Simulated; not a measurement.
Species: Po I. Configuration: [Hg] 6p4. Calculated with a radial shooting solver on a logarithmic mesh with Libxc functionals: non-relativistic Kohn-Sham, LB94 model potential, spin-unpolarised, spherical densities, point nucleus; relativity is left out, which matters for an element this heavy.

Normalised radial functions P(r) = r R(r), r in bohr:

r,4d,6s
0.001743,0.0001,0.0332
0.002362,0.0002,0.0426
0.003227,0.0005,0.0538
0.004373,0.0012,0.0656
0.005927,0.0029,0.0764
0.008033,0.0068,0.0832
0.01097,0.0160,0.0806
0.01487,0.0359,0.0624
0.02016,0.0772,0.0228
0.02754,0.1609,-0.0391
0.03732,0.3070,-0.1038
0.05058,0.5332,-0.1356
0.06855,0.8116,-0.0887
0.09365,1.0187,0.0488
0.1269,0.9021,0.1787
0.172,0.2655,0.1452
0.235,-0.7876,-0.0951
0.3185,-1.6044,-0.2728
0.4316,-1.6693,-0.0996
0.585,-1.0821,0.2884
0.7991,-0.4180,0.3807
1.083,-0.0947,-0.0355
1.468,-0.0110,-0.5771
2.005,-0.0005,-0.7793
2.718,0.0000,-0.5970
3.683,0.0000,-0.3002
4.992,0.0000,-0.0954
6.819,0.0000,-0.0161
9.242,0.0000,-0.0013

4d: eigenvalue -479.76 eV, 1 radial node at r = 0.187 bohr, <r> = 0.417 bohr, 90 % of the charge inside 0.618 bohr. 6s: eigenvalue -17.730 eV, 5 radial nodes at r = 0.0229, 0.0850, 0.211, 0.468, 1.06 bohr, <r> = 2.26 bohr, 90 % of the charge inside 3.30 bohr.

Time and hardware: the run behind this took 4 s of wall time on one thread (processor not recorded).
